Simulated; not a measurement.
Gas-phase electronic energies from the program, PBE0-D4/def2-TZVP geometries. CCSD(T)/CBS is the MP2 limit (def2-TZVPP, def2-QZVPP) plus CCSD(T) − MP2 in def2-TZVPP, frozen cores. This one scheme is used for every species. DFT in def2-TZVPP. Each species was taken in one conformer, which may not be the lowest.

`[OH][Al]([OH])[F]` + CH₃NH₂ → `C[NH][Al]([OH])[F]` + H₂O  (ligand exchange at the Al–O bond)

| species | PBE-D4 energy (Eh) |
| --- | --- |
| `[OH][Al]([OH])[F]` | -493.85671 |
| CH₃NH₂ | -95.76915 |
| `C[NH][Al]([OH])[F]` | -513.23022 |
| H₂O | -76.38027 |

Question: Work out ΔE.

Answer: ΔE = (-513.23022) + (-76.38027) − (-493.85671) − (-95.76915) = 0.01537 Eh = +40.4 kJ/mol. CCSD(T)/CBS gives +40.9 kJ/mol.

Largest T1 diagnostic among the species: 0.012.

The D4 term adds −5.2 kJ/mol with B3LYP and −3.0 kJ/mol with PBE0; it sums over pairs of atoms, weighted by their polarisabilities, and B3LYP, whose exchange is more repulsive, gets the larger term. In def2-TZVPP, CCSD(T) changes the Hartree–Fock value by −8.9 kJ/mol (the triples alone add −1.2 kJ/mol) and MP2 changes it by −8.6 kJ/mol.

B3LYP here is the variant with VWN-RPA as its local correlation; programs differ in this.

Wall-clock times of runs on species here (3 to 7 atoms): CCSD(T)/def2-QZVPP single point, 1.4 s; PBE0-D4/def2-TZVP vibrational analysis (3 runs), 0.8 to 79 s each. They ran on 2 threads (processor not recorded). The program was a development build.
